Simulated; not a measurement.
One start relaxed at several levels (unnamed code in def2-TZVP with def2 ECPs; correlated levels with the program's default frozen cores; the program runs unrestricted): [ZrO]+, multiplicity 4.

```xyz
2

Zr    -0.0115    -0.0019    -1.1092
O      0.0115     0.0019     1.1092
```
Charge +1, spin multiplicity 4.

CCSD(T) started from a stationary point reached with PBE0/def2-TZVP with def2 ECPs. Bonds are judged by distance (1.2 times the sum of covalent radii, 1.32 for bridging hydrogen, 1.5 where pieces are held stiffly; atoms across a flat four-ring of two O, N, S or halogen bridges, and doubly bridged s-block atoms, are not joined).

The multiplicity alone is fixed; the levels may sit in different spatial states.

```
level          first stationary point  lowering from it (kcal/mol)  final structure  point group  O–Zr bonds (Å)  lowest mode (cm⁻¹)  rough cost (core-s, shared machine)
------------  -----------------------  ---------------------------  ---------------  -----------  --------------  ------------------  -----------------------------------
PBE                           minimum                          0.0       same bonds          C∞v           1.927                 703                                   40
r2SCAN                        minimum                          0.0       same bonds          C∞v           1.923                 719                                   90
B3LYP (VWN5)                  minimum                          0.0       same bonds          C∞v           1.930                 708                                   60
PBE0                          minimum                          0.0       same bonds          C∞v           1.915                 725                                   40
CCSD(T)       not tested (no Hessian)                          0.0       same bonds          C∞v           1.929                   -      2000 (from a pre-relaxed start)
```

Spin–orbit coupling is left out, which matters for heavy atoms.
PBE: At this level the state lies 83.4 kcal/mol above the end found at multiplicity 2.
PBE, r2SCAN, B3LYP (VWN5), PBE0: At the end point <S²> = 3.75.
r2SCAN, B3LYP (VWN5): At this level the state lies 75.6 kcal/mol above the end found at multiplicity 2.
PBE0: At this level the state lies 76.7 kcal/mol above the end found at multiplicity 2.
CCSD(T): At this level the state lies 79.1 kcal/mol above the end found at multiplicity 2.
CCSD(T): At the end point <S²> of the reference = 3.76.
CCSD(T): Frozen orbitals beyond the core potentials: 1.
